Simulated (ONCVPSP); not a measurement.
## Transferability test, ONCV potential for gallium (Ga)

```
Element                 : Ga
Generator               : ONCVPSP 4.0.1
Type                    : optimised norm-conserving Vanderbilt (ONCV)
Functional              : PBEsol
Relativity              : non-relativistic
Frozen core             : [Ne]
Valence charge          : 21
Reference configuration : 3s2 3p6 3d10 4s2 4p1
Partial waves           : 3s+4s: rc 1.25 bohr, ncon 4, nbas 7, qcut 7.6 1/bohr, 2 projectors; 3p+4p: rc 1.20 bohr, ncon 4, nbas 7, qcut 13.6 1/bohr, 2 projectors; 3d: rc 0.95 bohr, ncon 4, nbas 8, qcut 18.6 1/bohr, 2 projectors, debl 1.3 Ha; f scattering state at 0.06 Ha: rc 1.10 bohr, ncon 4, nbas 8, qcut 9.8 1/bohr, 2 projectors, debl 3.1 Ha
Local potential         : polynomial inside 0.75 bohr (lpopt 5, dvloc0 0 Ha)
Core correction         : none
```

Energies are relative to the spin-unpolarised reference configuration 3s2 3p6 3d10 4s2 4p1; without spin polarisation the order of configurations can differ from experiment. Not all tests gave a result: 1 of 4 tests not solved or not reliable.

```csv
valence configuration,charge,ΔE all-electron (eV),error AE − PS (meV)
3s2 3p6 3d10 4s2 4p0,+1,5.716,0.0
3s2 3p6 3d10 4s1 4p0,+2,26.485,+0.8
3s2 3p6 3d9 4s2 4p2,0,20.984,+22
```

The ONCVPSP run behind this needed 5.2 s of wall time on one thread (processor not recorded).
